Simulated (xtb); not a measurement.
Intended: O2 (SMILES O=O), triplet, at a GFN2-xTB geometry, GFN2-xTB with ALPB(water) in xtb.

Here is a job for xtb.
```
$ xtb mol.xyz --gfn 2 --chrg 0 --uhf 2 --alpb water --json

# file mol.xyz
2

O    -0.00000000   -0.00000000   -0.60491107
0     0.00000000    0.00000000    0.60491107
```

What the program printed (banner, timings and long lists left out):

```
########################################################################
[ERROR] Program stopped due to fatal error
-2- reading geometry input 'mol.xyz' failed
-1- Error: Cannot map symbol to atomic number
 --> mol.xyz:4:1
  |
4 | 0     0.00000000    0.00000000    0.60491107
  | ^ unknown element
  |
########################################################################
```

**Question.** What went wrong, and how is it mended?

**Answer.** The element symbol of atom 2 was typed as 0. The program stops before any SCF cycle: `-1- Error: Cannot map symbol to atomic number`. Mend: type O.
```diff
-0     0.00000000    0.00000000    0.60491107
+O      0.00000000     0.00000000     0.60491107
```
The mended run converges to -7.89657 Eh.
